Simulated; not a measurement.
Trial structure: SbCl5 (intended: SMILES [Cl][Sb]([Cl])([Cl])([Cl])[Cl]), bond Sb1-Cl4 stretched by 1.4 A.

```xyz
6

Sb     0.0963    -0.0978     0.1888
Cl     2.0791    -0.4597    -1.0202
Cl     1.0796    -1.1201     2.1136
Cl    -1.4650     1.5203    -2.8604
Cl    -1.5874    -1.7389     0.1785
Cl    -0.2024     1.8964     1.3996
```
Charge 0, spin multiplicity 1.

Q: Where does a relaxation with PBE/def2-TZVP with def2 ECPs, restricted take it?

A: After 9 energy evaluations the energy has fallen by 49.5 kcal/mol and the intended bonds are there. Against the start: Newly counted as bonds: Sb1–Cl4 (3.79 → 2.37 Å). The end point (D3h): minimum.

Final geometry:
```xyz
6

Sb     0.0001    -0.0001    -0.0001
Cl     1.9755    -0.3535    -1.1985
Cl     0.9784    -1.0145     1.9106
Cl    -0.9775     1.0136    -1.9116
Cl    -1.6785    -1.6264    -0.0040
Cl    -0.2978     1.9811     1.2036
```

Bonds are judged by distance (1.2 times the sum of covalent radii, 1.32 for bridging hydrogen, 1.5 where pieces are held stiffly; atoms across a flat four-ring of two O, N, S or halogen bridges, and doubly bridged s-block atoms, are not joined).

The first relaxation and Hessian took about 6 core-minutes (a rough figure).
